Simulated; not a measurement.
Results of a calculation; reference values are marked as such.
Pa2+, configuration [Rn] 6d2 7s1 (not the ground configuration). Code: a radial shooting solver on a logarithmic mesh with Libxc functionals. Model: scalar-relativistic Kohn-Sham, r2SCAN, spin-polarised, spherical densities, finite nucleus; open shells are filled with parallel spins first (spin-orbit coupling, left out, can overturn this in heavy ions); meta-GGA in the generalised Kohn-Sham scheme; Fermi nuclear charge, rms radius 5.6995 fm.

Normalised radial functions P(r) = r R(r), r in bohr:

r	7s up	7s down
0.0005521	0.0194	0.0190
0.0006479	0.0217	0.0212
0.0007543	0.0240	0.0235
0.0008851	0.0267	0.0261
0.001039	0.0296	0.0289
0.001209	0.0325	0.0318
0.001419	0.0358	0.0350
0.001665	0.0392	0.0383
0.001939	0.0425	0.0415
0.002275	0.0460	0.0450
0.00267	0.0494	0.0483
0.003108	0.0524	0.0512
0.003647	0.0551	0.0538
0.004246	0.0570	0.0557
0.004983	0.0580	0.0567
0.005847	0.0576	0.0563
0.006807	0.0556	0.0543
0.007988	0.0512	0.0501
0.009374	0.0442	0.0432
0.01091	0.0347	0.0339
0.01281	0.0215	0.0210
0.01503	0.0050	0.0048
0.0175	-0.0133	-0.0130
0.02053	-0.0342	-0.0334
0.02409	-0.0550	-0.0537
0.02805	-0.0722	-0.0706
0.03292	-0.0843	-0.0824
0.03863	-0.0866	-0.0846
0.04497	-0.0764	-0.0746
0.05277	-0.0508	-0.0497
0.06193	-0.0110	-0.0108
0.07209	0.0352	0.0344
0.0846	0.0830	0.0811
0.09849	0.1150	0.1123
0.1156	0.1206	0.1178
0.1356	0.0880	0.0859
0.1579	0.0232	0.0226
0.1853	-0.0642	-0.0628
0.2175	-0.1406	-0.1374
0.2531	-0.1707	-0.1667
0.2971	-0.1344	-0.1311
0.3486	-0.0310	-0.0299
0.4058	0.0977	0.0959
0.4763	0.2103	0.2056
0.5589	0.2434	0.2373
0.6507	0.1742	0.1686
0.7635	0.0113	0.0085
0.896	-0.1849	-0.1832
1.043	-0.3285	-0.3213
1.224	-0.3698	-0.3563
1.437	-0.2703	-0.2513
1.672	-0.0658	-0.0446
1.962	0.2061	0.2234
2.285	0.4477	0.4497
2.681	0.6182	0.5917
3.146	0.6664	0.6266
3.663	0.6029	0.5825
4.298	0.4593	0.4758
5.044	0.2935	0.3351
5.872	0.1614	0.2084
6.891	0.0707	0.1071
8.087	0.0248	0.0454
9.414	0.0073	0.0165
11.05	0.0015	0.0045

7s up: eigenvalue -17.597 eV, 6 radial nodes at r = 0.0157, 0.0643, 0.165, 0.362, 0.771, 1.74 bohr, <r> = 3.31 bohr, 90 % of the charge inside 4.67 bohr. 7s down (empty): eigenvalue -13.778 eV, 6 radial nodes at r = 0.0157, 0.0643, 0.165, 0.362, 0.769, 1.72 bohr, <r> = 3.46 bohr, 90 % of the charge inside 4.99 bohr.

Run time: the run behind this took 0.29 s (wall time) on one thread (processor not recorded).
